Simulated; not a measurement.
# Energy profile

The step: C₂H₆AlF ([CH3][Al]([CH3])[F]) + CH₄ → C₃H₉Al ([CH3][Al]([CH3])[CH3]) + HF (still joined by a long Al–F bond); bonds formed: Al1–C6, F2–H5; bonds broken: H5–C6; bonds weakened to dative contacts: Al1–F2 (atoms numbered as in the saddle structure below).

```
atom    x (Å)    y (Å)    z (Å)
 Al1   0.1905   0.0645  -0.1177
  F2   1.2142  -1.5226   0.5770
  C3  -0.0080  -0.1923  -2.0423
  C4   1.0147   1.6505   0.6662
  H5   0.2764  -1.5561   0.9565
  C6  -1.2489  -0.8373   1.0431
  H7   0.9172   0.0387  -2.5795
  H8  -0.7806   0.4689  -2.4505
  H9  -0.2933  -1.2167  -2.3000
 H10   1.2534   1.5143   1.7250
 H11   1.9399   1.9267   0.1512
 H12   0.3467   2.5163   0.5968
 H13  -2.0823  -1.0324   0.3619
 H14  -1.5550  -0.0679   1.7587
 H15  -1.1850  -1.7545   1.6533
```

Electronic energies by CCSD(T) at an estimated basis limit (MP2 extrapolated from triple and quadruple zeta, plus CCSD(T) − MP2 in triple zeta), on PBE0-D4/def2-TZVP structures; C$_{3}$H$_{10}$AlF, closed shell; no counterpoise correction. Basis: def2-TZVPP and def2-QZVPP; cores frozen in the correlated methods. Extrapolation: Hartree–Fock as exp(−7.88 √X), correlation as X^−2.97.

(1) Give the profile in eV, counted from the separated reactants. (To be estimated.)

The T1 diagnostic stays at or below 0.011.

Results:

(1) The calculation gives:
| point | eV |
| --- | --- |
| separated: C$_{2}$H$_{6}$AlF (linked as [CH3][Al]([CH3])[F]; Al1, F2, C3, C4, H7, H8, H9, H10, H11, H12; singlet) + CH$_{4}$ (H5, C6, H13, H14, H15; singlet) | 0.000 |
| start structure | -0.124 |
| saddle | 1.892 |
| end structure | 1.772 |
| separated: C$_{3}$H$_{9}$Al (linked as [CH3][Al]([CH3])[CH3]; Al1, C3, C4, C6, H7, H8, H9, H10, H11, H12, H13, H14, H15; singlet) + HF (F2, H5; singlet) | 2.115 |

For scale, one of the runs: CCSD(T)/def2-TZVPP, 306 basis functions, launched by `dft run in.yaml --threads 8 --pin off --events-out ev --progress --plain --max-ram 19148MiB`. Hardware: 8 CPU threads of an Arm Neoverse V1, shared host. Wall time 3.5 min; peak host memory 11 GiB.
